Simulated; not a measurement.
C$_{2}$H$_{7}$AlCl$_{2}$O (SMILES CO.[CH3][Al]([Cl])[Cl]), singlet, at a GFN2-xTB geometry (such geometries of metal compounds can be far from the true shape); SC-NEVPT2/STO-3G, CASSCF(2,3).

The input:
Input:
```yaml
crystal:
  periodic: [false, false, false]
  atoms:
    - {symbol: Al, position_ang: [-0.11945928, -0.13460519, 0.44880628]}
    - {symbol: Cl, position_ang: [0.47430731, 1.61123561, 1.37792883]}
    - {symbol: Cl, position_ang: [1.30610979, -1.53435775, -0.05096016]}
    - {symbol: C, position_ang: [-1.95230081, -0.82276247, 0.85602783]}
    - {symbol: H, position_ang: [-2.70093540, -0.03327674, 0.94644842]}
    - {symbol: H, position_ang: [-1.97357331, -1.36188735, 1.80561175]}
    - {symbol: H, position_ang: [-2.32533755, -1.52829563, 0.11048857]}
    - {symbol: C, position_ang: [-0.67388210, 0.14889348, -2.60383154]}
    - {symbol: O, position_ang: [-0.41716689, 0.72147003, -1.33020778]}
    - {symbol: H, position_ang: [-1.67471714, 0.41087717, -2.95226808]}
    - {symbol: H, position_ang: [-0.60508071, -0.92886871, -2.47421311]}
    - {symbol: H, position_ang: [0.07201771, 0.47179062, -3.33211765]}
    - {symbol: H, position_ang: [-0.41206141, 1.68405816, -1.36841429]}
basis:
  gaussian:
    orbitals: STO-3G
magnetization: {spin_polarized: false}
correlation: {method: sc_nevpt2, electrons: all, active_space: {window: {electrons: 2, orbitals: 3}}}
```

Q: Predict the main parts of the log of this run.

A: 
```
Functional definition: HF
600 factors; integrals over basis functions are off by at most 6.3e-5 eV
mean field evaluation 1: about -35403.9104 eV, gradient 2.3e1 eV
mean field evaluation 2: about -35404.0750 eV, gradient 2.3e1 eV
mean field evaluation 4: about -35406.2441 eV, gradient 1.1e0 eV
mean field evaluation 8: about -35406.2502 eV, gradient 6.5e-6 eV
mean field -35406.25024943 eV, -1301.1556974483 hartree, gradient 1.3e-6 eV, S^2 0.000000; 0 other end points of the search recorded, 0 dependent functions left out
reference -35406.25024943 eV, -1301.1556974483 hartree; 37, 37 occupied and 12, 12 virtual orbitals, 600 factors
state -35406.73845825 eV, -1301.1736387913 hartree
state -35406.73845825 eV, -1301.1736387913 hartree; corrected -35411.22939548 eV, -1301.3386776906 hartree
Total energy: -35411.22939548 eV, -1301.3386776906 hartree
```
